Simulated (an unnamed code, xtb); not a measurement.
# GaH5InN2+: which of two structures lies lower

Structure a is a singlet given by its coordinates and structure b is a singlet given by its coordinates. Both are gas-phase species (loosely bound parts included), relaxed with PBE0-D3(BJ)/def2-SVP.

a (Å):

```xyz
9

Ga   -2.5522    0.0247   -1.1817
In    0.4224   -2.2718   -1.4555
N     2.1585   -1.2003    0.1543
N    -0.9457   -0.4832   -0.7960
H     1.8703   -1.1583    1.1342
H     3.0075   -1.7698    0.1389
H     2.4542   -0.2549   -0.0984
H    -0.4685    0.1295   -0.1275
H    -3.9762    0.2845   -1.6614
```

Close contacts (Å): Ga1–N4 1.73, In2–N3 2.60, In2–N4 2.35, Ga1–H9 1.52, N3–H5 1.02, N3–H6 1.02, N3–H7 1.02, N4–H8 1.02.

b (Å):

```csv
atom,x (Å),y (Å),z (Å)
Ga,0.0333,1.2871,-0.4697
In,2.0807,-0.5884,1.3670
N,1.0240,-0.2010,-1.0487
N,-0.2320,0.7344,1.3066
H,0.5055,-1.0803,-1.1168
H,1.5498,-0.1150,-1.9201
H,-0.0690,2.6937,-1.0829
H,-0.5328,1.4361,1.9852
H,-0.8546,-0.0673,1.4339
```

Close contacts (Å): Ga1–In2 3.33, Ga1–N3 1.88, Ga1–N4 1.88, In2–N3 2.67, In2–N4 2.67, Ga1–H7 1.54, N3–H5 1.02, N3–H6 1.02, N4–H8 1.02, N4–H9 1.02.

Quicker runs give these differences E(b) − E(a): GFN2-xTB −1.299 eV; HF/STO-3G −1.932 eV (at GFN2-xTB geometries); r2SCAN-D4/def2-SVP −1.564 eV (at GFN2-xTB geometries).

Question: Estimate E(b) − E(a) at the level CCSD(T)/def2-SVP + ΔMP2/def2-TZVPP.

Answer: Calculated at CCSD(T)/def2-SVP + ΔMP2/def2-TZVPP: E(b) − E(a) = −1.451 eV, so structure b lies lower.

The same difference at several levels:

```
                             level              geometry  E(b) − E(a) (eV)  departure from the last row (eV)  job, with rough time for the two
                          GFN2-xTB              GFN2-xTB              −1.299                            +0.152                      optimisation
                         HF/STO-3G              GFN2-xTB              −1.932                            −0.481                 single point, 2 s
                r2SCAN-D4/def2-SVP              GFN2-xTB              −1.564                            −0.113               single point, 4.1 s
              PBE0-D3(BJ)/def2-SVP  PBE0-D3(BJ)/def2-SVP              −1.551                            −0.100                optimisation, 95 s
                       HF/def2-SVP  PBE0-D3(BJ)/def2-SVP              −1.614                            −0.163           part of the CCSD(T) run
                      MP2/def2-SVP  PBE0-D3(BJ)/def2-SVP              −1.414                            +0.037           part of the CCSD(T) run
                  CCSD(T)/def2-SVP  PBE0-D3(BJ)/def2-SVP              −1.433                            +0.018                      single point
CCSD(T)/def2-SVP + ΔMP2/def2-TZVPP  PBE0-D3(BJ)/def2-SVP              −1.451                                                  single point, 46 s
```

None of the levels shown reverses the order. The largest departure from CCSD(T)/def2-SVP + ΔMP2/def2-TZVPP is that of HF/STO-3G, 0.481 eV. The last row adds to CCSD(T) the change of the MP2 difference between the two basis sets, here −0.018 eV.

With harmonic frequencies from PBE0-D3(BJ)/def2-SVP (ideal gas, rigid rotor, one conformer each, 1000 K, 1 atm): on the last row, ΔE + ΔZPE = −1.393 eV. A mode under 50 cm⁻¹ makes harmonic enthalpies and free energies unreliable, so none is given.

The correlated steps freeze 15 core orbitals; the filled d shell of Ga and In is correlated, in a basis made for valence electrons. Atoms past krypton carry core potentials in the def2 sets, other sets are all-electron and non-relativistic, and no spin–orbit term is included. Codes used: unnamed code, xtb 6.7.1; the last row on 2 threads of Intel(R) Xeon(R) Platinum 8259CL CPU @ 2.50GHz (Skylake/Cascade Lake) on a shared host.
